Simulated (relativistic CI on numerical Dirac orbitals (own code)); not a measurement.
# Mt73+: q coefficients and field-shift factors

Computed by Dirac-Coulomb-Breit CI, separate exchange-only KLI orbitals for each configuration, derivatives by finite differences, unscaled Slater integrals, QED left out (own radial code, finite nucleus).

CI space (outside the closed core [Ar] 3d10): 4s2 4p6, 4s2 4p5 4d, 4s2 4p5 4f, 4s 4p6 4d, 4s 4p6 4f, 4p6 4d2, 4p5 4d3, 4p5 4d2 4f. Double excitations out of closed p, d and f shells are left out; levels of such configurations are missing from the list, as are those of other unlisted configurations, and high levels can miss mixing partners.

With x = (α/α₀)² − 1 an excitation energy changes as ω = ω₀ + qx; K = 2q/ω₀ is the relative enhancement. Terms are leading LS components, so labels can repeat. The field-shift factor is F = δν/δ⟨r²⟩ for the transition from the lowest level.

Lowest level 4s2 4p6 1S_0.

| Level | ω₀ (cm⁻¹) | q (cm⁻¹) | F (GHz/fm²) |
| --- | --- | --- | --- |
| 4s2 4p5 4d 3P°_0 | 2267818 | 224300 | 320 |
| 4s2 4p5 4d 3P°_1 | 2355784 | 238200 | 327 |
| 4s2 4p5 4d 3F°_3 | 2372290 | 224400 | 312 |
| 4s2 4p5 4d 3D°_2 | 2394456 | 226700 | 322 |
| 4s2 4p5 4d 3F°_4 | 3483363 | 1.448e+06 | 582 |
| 4s2 4p5 4d 1D°_2 | 3519506 | 1.45e+06 | 600 |
| 4s2 4p5 4d 3D°_3 | 3592681 | 1.45e+06 | 606 |
| 4s2 4p5 4d 1P°_1 | 3841273 | 1.476e+06 | 572 |
| 4s2 4p5 4f 3D_1 | 6193230 | 1.489e+06 | 830 |
| 4s2 4p5 4f 3G_4 | 6266538 | 1.468e+06 | 1000 |
| 4s2 4p5 4f 3D_2 | 6277517 | 1.491e+06 | 925 |
| 4s2 4p5 4f 3F_3 | 6315284 | 1.473e+06 | 1000 |
| 4s2 4p5 4f 3G_5 | 6604187 | 1.815e+06 | 1100 |
| 4s2 4p5 4f 1F_3 | 6650581 | 1.827e+06 | 1050 |
| 4s2 4p5 4f 3F_4 | 6699982 | 1.821e+06 | 1110 |
| 4s2 4p5 4f 1D_2 | 6704068 | 1.825e+06 | 1060 |
| 4s2 4p5 4d 3F°_2 | 8716349 | 1.09e+07 | -16600 |
| 4s2 4p5 4d 3D°_1 | 8979193 | 1.088e+07 | -16500 |
| 4s2 4p5 4d 3P°_2 | 9891510 | 1.213e+07 | -16300 |
| 4s2 4p5 4d 3F°_3 | 9926575 | 1.213e+07 | -16300 |
| 4s 4p6 4d 3D_1 | 10646414 | 1.131e+07 | -82100 |
| 4s 4p6 4d 3D_2 | 10698275 | 1.133e+07 | -82100 |
| 4s 4p6 4d 3D_3 | 11788815 | 1.255e+07 | -80900 |

At this charge energies of transitions that change n are usually good to better than 1 %, and those within a shell (Δn = 0) to a few per cent.

(1) Which transition from the lowest level has the largest |K|?

## Answers

(1) 4s2 4p5 4d 3F°_2 at 8716349 cm⁻¹, K = 2.5.
